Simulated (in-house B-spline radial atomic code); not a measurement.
# Ionising At VI (At5+) with different functionals

Computed with a B-spline radial code for spherical atoms: four-component Dirac-Coulomb Hamiltonian, Fermi nucleus of rms radius 5.53912 fm, spin-restricted, spherical fractional occupations for the functionals, and exact exchange of hybrids averaged over the configuration. The ionisation energy is the difference of two self-consistent energies, [Xe] 4f14 5d10 6s2 → [Xe] 4f14 5d10 6s1, without Breit or QED terms; ε is the level of the shell that loses the electron (mean over j).

| method | rung | ΔSCF (eV) | -ε(6s) (eV) |
| --- | --- | --- | --- |
| B3LYP | global hybrid | 74.92 | 69.99 |
| BHandHLYP | global hybrid | 74.12 | 71.15 |
| CAM-B3LYP | range-separated hybrid | 74.82 | 71.69 |
| HSE06 | range-separated hybrid | 74.54 | 69.58 |

(1) Among the functionals, which spreads more, the ΔSCF values or the orbital energies?

(2) How do they compare with the NIST value?

Answers

(1) The orbital energies: ΔSCF values span about 0.80 eV and the orbital energies 2.11 eV.

(2) NIST lists 72 eV ± 2 (tabulated theory, ground level to ground level). Errors run from +2.12 to +2.92 eV; all lie within about twice that uncertainty, so the table can't rank the methods.

Cost: 4 timed runs behind this took 4.2 to 17 s of wall time each, on one thread (processor not recorded).
